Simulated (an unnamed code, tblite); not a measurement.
Cost and result up the ladder for C₁₇H₄₀Si₁₇, a nanocrystal cut from wurtzite SiC (hydrogen-capped) (74 atoms). Total charge 0; singlet. Geometry: PBE-D4/def2-SVP.

```xyz
74

C     4.358    0.459   -0.379
Si    4.089   -1.394   -0.135
Si    2.249   -1.595   -2.617
C     2.358   -1.897   -0.733
Si    2.111   -3.750   -0.398
C     0.375   -4.288   -0.909
Si    2.998    1.513    0.409
C     3.040    1.287    2.299
Si    1.174    1.286   -2.128
C     0.848   -0.378   -2.986
C     1.282    0.991   -0.248
Si    1.006   -0.860    0.139
Si    1.430    0.514    2.925
C     1.067   -1.123    2.031
Si   -0.814   -1.083   -2.393
C    -0.712   -1.385   -0.513
Si   -0.986   -3.234   -0.121
Si   -0.565   -1.864    2.659
C    -0.964   -3.484    1.766
Si    0.120    4.173   -1.616
C    -0.221    2.520   -2.492
C     0.214    3.851    0.257
Si   -0.066    2.017    0.641
C     0.007    1.701    2.525
Si   -1.872    1.784   -1.909
C    -2.231    0.125   -2.759
C    -1.779    1.496   -0.026
Si   -2.053   -0.351    0.376
Si   -1.653    1.035    3.150
C    -1.937   -0.616    2.266
Si   -3.882   -0.594   -2.149
C    -3.754   -0.878   -0.272
Si   -3.124    2.528    0.834
C    -3.043    2.250    2.715
H     5.335    0.753    0.063
H     4.414    0.677   -1.467
H     5.128   -2.197   -0.878
H     4.236   -1.728    1.331
H     3.558   -1.049   -3.136
H     2.007   -2.898   -3.342
H     3.165   -4.536   -1.139
H     2.305   -4.030    1.074
H     0.291   -4.236   -2.016
H     0.215   -5.349   -0.619
H     3.231    2.963    0.055
H     3.906    0.652    2.585
H     3.178    2.269    2.802
H     2.479    1.854   -2.640
H     0.800   -0.215   -4.085
H     1.507    0.271    4.414
H     1.887   -1.837    2.269
H    -1.079   -2.386   -3.114
H    -2.323   -3.654   -0.685
H    -0.477   -2.093    4.149
H    -0.219   -4.263    2.035
H    -1.954   -3.846    2.119
H     1.418    4.753   -2.120
H    -0.984    5.150   -1.931
H    -0.269    2.691   -3.590
H     1.208    4.158    0.645
H    -0.549    4.459    0.786
H     0.215    2.671    3.028
H    -2.988    2.756   -2.220
H    -2.287    0.287   -3.859
H    -1.603    0.826    4.645
H    -2.904   -1.045    2.613
H    -4.162   -1.893   -2.863
H    -5.001    0.366   -2.465
H    -3.918   -1.951   -0.038
H    -4.544   -0.302    0.255
H    -2.931    3.988    0.506
H    -4.480    2.142    0.299
H    -2.868    3.214    3.239
H    -4.011    1.852    3.087
```

The unnamed code on 4 threads of AMD EPYC 7R13 on a shared host and a share (37 GiB) of an NVIDIA H100 80GB HBM3; xTB runs through tblite. Times are rough, summed over both states, and most runs start from the orbitals of an earlier one. CAM-B3LYP-D4/def2-SVP serves as the yardstick here, not as an exact answer. The other state is a doublet.

The xTB rows come from tblite. Single mean-field runs in def2-SVP are fitted with def2-universal-jkfit.

Run but left out: PBE-D4/def2-SVP (charge +1 doublet: an occupied level 0.02 eV above an empty one).

Raw xTB energies of ions are shifted by several eV.

| level | functions | wall time | vertical IE (eV) | difference from CAM-B3LYP-D4/def2-SVP (eV) |
| --- | --- | --- | --- | --- |
| GFN1-xTB | 301 | – | 11.40 | 2.80 |
| GFN2-xTB | 261 | – | 10.87 | 2.27 |
| CAM-B3LYP-D4/def2-SVP | 744 | 55 s | 8.60 | 0.00 |
| PBE0-D4/def2-SVP (with forces) | 744 | 59 s | 8.16 | -0.43 |
